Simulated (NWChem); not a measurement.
|  | SMILES | formula | geometry optimised at |
|---|---|---|---|
| A | C(#C)/C=N/C=C | C5H5N | B3LYP/6-31G* (spherical d) |
| B | O=C[Si@H]1N=CO1 | C2H3NO2Si | PBE-D3(BJ)/def2-SVP |
| C | [V]([NH2])([F])([F])=[O] | VNH2OF2 | PBE0/def2-SVP |
| D | [Se](O)S | H2SeSO | PBE0/def2-SVP |

Q: Rank by dipole moment, lowest first, as NWChem gives it at B3LYP/aug-pcseg-1. Flexible species stand in one conformer each, which need not be the lowest.

A: D (0.54 D), A (1.35 D), B (1.69 D), C (3.45 D)
